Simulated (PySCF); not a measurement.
# ²⁹Si chemical shifts

[PySCF 2.14.0 with density-fitted response routines: GIAO PBE0/pcSseg-1 shieldings; geometry from GFN2-xTB; one computed conformer; non-relativistic Hamiltonian; in vacuum; rapidly exchanging positions averaged]

Shieldings were converted by a linear fit to measured shifts: ²⁹Si (scatter 8.9 ppm rms, 25.8 ppm with the 6 outliers that the fit left out vs TMS, solution or neat liquid). A few per cent of atoms miss by over 2 rms, more outside the fitted compound classes.

(1) Give the ²⁹Si shifts of `C=C(F)C[SiH2]CC`, `C/C=C(\F)[SiH2]CC`, `C=N[C@@H](CC)[Si@@H](N)NC`, `F[C@@H](CCl)[Si](Cl)(Cl)Cl`, `CC(C)[C@@H]1[SiH2][C@@H]1F`, `CC(C)[SiH2]/C=C\F`.

(2) Order these by ²⁹Si shift, lowest first.
A. C[SiH](C)/C=C/CF
B. CC/C=C\C[SiH2]F
C. CC/C(=C/[SiH3])CF
D. CC[C@@]1(CF)C[SiH2]1
E. CS[C@@H]1C[Si@@H](F)CC1=S
F. CCO[C@@H]1C[C@@]1(Cl)CO[SiH3]

Answers

(1) 
```tsv
compound	environment	δ (ppm)
C=C(F)C[SiH2]CC	silicon bonded to 2 C, 2 H	-32.8
C/C=C(\F)[SiH2]CC	silicon bonded to 2 C, 2 H	-42.7
C=N[C@@H](CC)[Si@@H](N)NC	silicon bonded to C, 2 N, H	-19.9
F[C@@H](CCl)[Si](Cl)(Cl)Cl	silicon bonded to C, 3 Cl	4.9
CC(C)[C@@H]1[SiH2][C@@H]1F	silicon bonded to 2 C, 2 H, in a 3-membered ring	-127.0
CC(C)[SiH2]/C=C\F	silicon bonded to 2 C, 2 H	-44.4
```

(2) D (-116.3 ppm, silicon bonded to 2 C, 2 H, in a 3-membered ring), C (-75.9 ppm, silicon bonded to C, 3 H), F (-35.0 ppm, silicon bonded to O, 3 H), A (-20.8 ppm, silicon bonded to 3 C, H), B (-7.7 ppm, silicon bonded to C, F, 2 H), E (21.6 ppm, silicon bonded to 2 C, F, H, in a 5-membered ring).

Time and hardware: 12 timed runs behind this (PBE0/pcSseg-1 NMR shielding; inputs of 11 to 24 atoms) needed 27 s to 2.1 min of wall time each (median 57 s), on one thread of Arm Neoverse N1 or Arm Neoverse V1. The hosts were shared with other jobs, which can slow a run.
